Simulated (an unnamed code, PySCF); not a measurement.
Ge(H)2(Cl)(Et) (C₂H₇ClGe), SMILES [CH2](C)[GeH2][Cl]. Atoms are numbered in the order given.

```xyz
11

Ge     0.2845     0.6704    -0.0710
Cl     1.2687    -1.2278     0.3360
C     -1.5147     0.2514    -0.6921
C     -2.3187    -0.5756     0.3018
H      0.2823     1.4476     1.2576
H      1.1340     1.3907    -1.1318
H     -2.0108     1.2120    -0.9145
H     -1.4066    -0.2759    -1.6537
H     -2.4665    -0.0383     1.2520
H     -3.3153    -0.8232    -0.0957
H     -1.8059    -1.5212     0.5348
```
Charge 0, spin multiplicity 1.

The structure is a stationary point at PBE0-D3(BJ)/def2-SVP. One conformer was computed; it need not be the lowest.

Two levels are set side by side: PBE-D3(BJ)/def2-SVP (unnamed code) and PBE0-D3(BJ)/def2-SVP (unnamed code). Each level has its own optimised geometry; the coordinates shown are those of the second. Frequencies come from the Hessian of PySCF at each geometry. Differences are taken from unrounded values.

```json
[
 {"quantity": "mean bond length (Å)", "PBE0-D3(BJ)": "1.423", "PBE-D3(BJ)": "1.434", "PBE-D3(BJ) minus PBE0-D3(BJ)": "0.011"},
 {"quantity": "bond Ge1–Cl2 (Å)", "PBE0-D3(BJ)": "2.177", "PBE-D3(BJ)": "2.194", "PBE-D3(BJ) minus PBE0-D3(BJ)": "0.017"},
 {"quantity": "bond Ge1–C3 (Å)", "PBE0-D3(BJ)": "1.949", "PBE-D3(BJ)": "1.966", "PBE-D3(BJ) minus PBE0-D3(BJ)": "0.017"},
 {"quantity": "bond C3–C4 (Å)", "PBE0-D3(BJ)": "1.523", "PBE-D3(BJ)": "1.530", "PBE-D3(BJ) minus PBE0-D3(BJ)": "0.008"},
 {"quantity": "bond Ge1–H5 (Å)", "PBE0-D3(BJ)": "1.539", "PBE-D3(BJ)": "1.553", "PBE-D3(BJ) minus PBE0-D3(BJ)": "0.013"},
 {"quantity": "bond Ge1–H6 (Å)", "PBE0-D3(BJ)": "1.538", "PBE-D3(BJ)": "1.552", "PBE-D3(BJ) minus PBE0-D3(BJ)": "0.014"},
 {"quantity": "bond C3–H7 (Å)", "PBE0-D3(BJ)": "1.104", "PBE-D3(BJ)": "1.112", "PBE-D3(BJ) minus PBE0-D3(BJ)": "0.008"},
 {"quantity": "bond C3–H8 (Å)", "PBE0-D3(BJ)": "1.102", "PBE-D3(BJ)": "1.110", "PBE-D3(BJ) minus PBE0-D3(BJ)": "0.008"},
 {"quantity": "bond C4–H9 (Å)", "PBE0-D3(BJ)": "1.101", "PBE-D3(BJ)": "1.110", "PBE-D3(BJ) minus PBE0-D3(BJ)": "0.008"},
 {"quantity": "bond C4–H10 (Å)", "PBE0-D3(BJ)": "1.101", "PBE-D3(BJ)": "1.109", "PBE-D3(BJ) minus PBE0-D3(BJ)": "0.008"},
 {"quantity": "bond C4–H11 (Å)", "PBE0-D3(BJ)": "1.101", "PBE-D3(BJ)": "1.109", "PBE-D3(BJ) minus PBE0-D3(BJ)": "0.008"},
 {"quantity": "highest harmonic wavenumber (cm⁻¹)", "PBE0-D3(BJ)": "3154", "PBE-D3(BJ)": "3064", "PBE-D3(BJ) minus PBE0-D3(BJ)": "-90"},
 {"quantity": "mean harmonic wavenumber (cm⁻¹)", "PBE0-D3(BJ)": "1346", "PBE-D3(BJ)": "1302", "PBE-D3(BJ) minus PBE0-D3(BJ)": "-45"},
 {"quantity": "zero-point energy (kcal/mol)", "PBE0-D3(BJ)": "51.97", "PBE-D3(BJ)": "50.24", "PBE-D3(BJ) minus PBE0-D3(BJ)": "-1.72"}
]
```

Exact exchange shortens and stiffens bonds; PBE has none. Differences between two approximate levels are no errors against the true value.
